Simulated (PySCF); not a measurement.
**ECD: `B[C@@H]1OC(=C)C[C@H]1Cl`, C₅H₈BClO**

Geometry:
```json
{"atom": "B1", "x (Å)": "-0.945", "y (Å)": "2.116", "z (Å)": "1.123"}
{"atom": "C2", "x (Å)": "-0.262", "y (Å)": "0.731", "z (Å)": "0.816"}
{"atom": "O3", "x (Å)": "0.876", "y (Å)": "0.796", "z (Å)": "-0.044"}
{"atom": "C4", "x (Å)": "1.035", "y (Å)": "-0.385", "z (Å)": "-0.710"}
{"atom": "C5", "x (Å)": "2.055", "y (Å)": "-0.614", "z (Å)": "-1.522"}
{"atom": "C6", "x (Å)": "-0.097", "y (Å)": "-1.331", "z (Å)": "-0.389"}
{"atom": "C7", "x (Å)": "-1.135", "y (Å)": "-0.386", "z (Å)": "0.204"}
{"atom": "Cl8", "x (Å)": "-2.179", "y (Å)": "-1.153", "z (Å)": "1.415"}
{"atom": "H9", "x (Å)": "-1.966", "y (Å)": "2.108", "z (Å)": "1.686"}
{"atom": "H10", "x (Å)": "-0.416", "y (Å)": "3.104", "z (Å)": "0.813"}
{"atom": "H11", "x (Å)": "0.087", "y (Å)": "0.355", "z (Å)": "1.800"}
{"atom": "H12", "x (Å)": "2.141", "y (Å)": "-1.546", "z (Å)": "-2.047"}
{"atom": "H13", "x (Å)": "2.819", "y (Å)": "0.124", "z (Å)": "-1.676"}
{"atom": "H14", "x (Å)": "-0.452", "y (Å)": "-1.865", "z (Å)": "-1.268"}
{"atom": "H15", "x (Å)": "0.224", "y (Å)": "-2.062", "z (Å)": "0.358"}
{"atom": "H16", "x (Å)": "-1.793", "y (Å)": "0.019", "z (Å)": "-0.570"}
```

Computed, not measured: TDDFT PBE0/def2-SVPD circular dichroism and optical rotation, one conformer, gas phase in PySCF. Geometry: GFN2-xTB.

States above about 6.6 eV (minus the energy of the highest occupied orbital) lie near or above the ionisation threshold and depend on the basis.

What are the CIP labels of the stereocentres?

C2 S, C7 R.

Which excitations and rotatory strengths does the calculation give?

Rotatory strengths R in 10⁻⁴⁰ esu² cm², velocity form and length form (origin at the centre of mass); f in length form.
| state | E (eV) | λ (nm) | f | R (velocity) | R (length) | main |
| --- | --- | --- | --- | --- | --- | --- |
| 1 | 3.72 | 333 | 0.003 | +2.1 | +1.8 | HOMO→LUMO 0.99 |
| 2 | 5.40 | 230 | 0.004 | -17.1 | -17.1 | HOMO−1→LUMO 0.85, HOMO−3→LUMO 0.10 |
| 3 | 5.72 | 217 | 0.011 | +2.8 | +2.2 | HOMO→LUMO+1 0.86, HOMO→LUMO+2 0.11 |
| 4 | 5.84 | 212 | 0.003 | +4.3 | +4.4 | HOMO−2→LUMO 0.92 |
| 5 | 6.06 | 205 | 0.009 | -10.1 | -10.4 | HOMO−3→LUMO 0.72, HOMO−1→LUMO 0.12 |
| 6 | 6.22 | 199 | 0.001 | +23.1 | +23.0 | HOMO−4→LUMO 0.78 |
| 7 | 6.31 | 196 | 0.117 | +0.6 | -1.9 | HOMO→LUMO+2 0.71, HOMO→LUMO+1 0.09 |
| 8 | 6.71 | 185 | 0.155 | +13.1 | +14.4 | HOMO→LUMO+3 0.68, HOMO→LUMO+5 0.13 |
| 9 | 6.81 | 182 | 0.012 | +4.9 | +7.1 | HOMO→LUMO+4 0.64, HOMO→LUMO+6 0.15 |
| 10 | 7.00 | 177 | 0.105 | +33.2 | +32.7 | HOMO→LUMO+5 0.71, HOMO→LUMO+4 0.10 |
| 11 | 7.16 | 173 | 0.024 | -19.4 | -17.2 | HOMO→LUMO+6 0.69, HOMO→LUMO+5 0.10 |
| 12 | 7.18 | 173 | 0.006 | -22.5 | -22.5 | HOMO−1→LUMO+1 0.49, HOMO−5→LUMO 0.27 |

For state 7 the two forms differ in sign, so the sign of R isn't settled.

Among the states computed, the strongest CD band (largest |R|) is state 10. The largest dissymmetry factor in size, g = 4R/(D+G), with D and G the electric and magnetic dipole strengths, is +0.17 for state 6 (velocity form, f = 0.001), among bands with |R| over 0.5. The mirror image has the same energies and oscillator strengths and all R with the opposite sign.

The PySCF run behind this (16 atoms in its input) took 92 s of wall time on one thread of Arm Neoverse V2, with a peak memory of 1 GiB. The host was shared, so the time is rough.
